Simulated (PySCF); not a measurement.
A calculated (r2SCAN, PySCF 2.14, x2c-TZVPPall with one added diffuse shell each of s, p, d, f type, scalar relativity by spin-free X2C-1e) atom or ion has these occupied shells.

| shell | electrons | orbital energy (eV) | rms radius, mean of both spins (bohr) |
| --- | --- | --- | --- |
| 1s α | 1 | -98301.0 | 0.0169 |
| 1s β | 1 | -98300.9 | 0.0169 |
| 2s α | 1 | -17944.1 | 0.0683 |
| 2s β | 1 | -17944.1 | 0.0683 |
| 2p α | 3 | -15313.0 | 0.0635 |
| 2p β | 3 | -15313.0 | 0.0635 |
| 3s α | 1 | -4430.0 | 0.174 |
| 3s β | 1 | -4430.0 | 0.174 |
| 3p α | 3 | -3679.1 | 0.178 |
| 3p β | 3 | -3679.0 | 0.178 |
| 3d α | 5 | -2915.3 | 0.163 |
| 3d β | 5 | -2915.3 | 0.163 |
| 4s α | 1 | -1079.2 | 0.379 |
| 4s β | 1 | -1079.1 | 0.379 |
| 4p α | 3 | -830.69 | 0.405 |
| 4p β | 3 | -830.62 | 0.405 |
| 4d α | 5 | -544.42 | 0.428 |
| 4d β | 5 | -544.34 | 0.428 |
| 4f α | 7 | -238.56 | 0.443 |
| 4f β | 7 | -238.47 | 0.443 |
| 5s α | 1 | -224.20 | 0.817 |
| 5s β | 1 | -223.99 | 0.817 |
| 5p α | 3 | -151.26 | 0.922 |
| 5p β | 3 | -151.12 | 0.922 |
| 5d α | 5 | -67.081 | 1.15 |
| 5d β | 5 | -66.789 | 1.15 |
| 6s α | 1 | -41.822 | 1.92 |
| 6s β | 1 | -39.722 | 1.92 |
| 6p α | 3 | -26.198 | 2.36 |
| 6p β | 1 | -24.457 | 2.36 |

(1) Name the element and its charge.

## Answers

(1) Rn²⁺ (radon, charge +2), in [Xe] 4f14 5d10 6s2 6p4, high-spin 3P determinant.
